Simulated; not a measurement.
Species: Li2+. Configuration: 1s0.5 2p0.5 (fractional occupations, a model configuration).

Calculated with a radial shooting solver on a logarithmic mesh with Libxc functionals: scalar-relativistic Kohn-Sham, Wu-Cohen GGA, spin-polarised, spherical densities, point nucleus; open shells are filled with parallel spins first.

Energy parts (hartree):
total: -2.83850
kinetic: 2.83563
electron-nucleus: -5.64401
Hartree: 0.47173
exchange-correlation: -0.50185

Orbitals (lengths in bohr, moments of r in powers of bohr; r(90%) holds 90 % of the orbital's charge):
orbital,occ.,eigenvalue (hartree),r(90%),<r>,<r^4>
1s up,0.5,-4.19984,0.871,0.4902,0.2625
2p up,0.5,-0.81431,2.91,1.812,29.80

The highest occupied level is 2p up at -22.159 eV. Spin moment in Bohr magnetons: 1.

Cost: the calculation behind this took 0.05 s on one thread (processor not recorded).
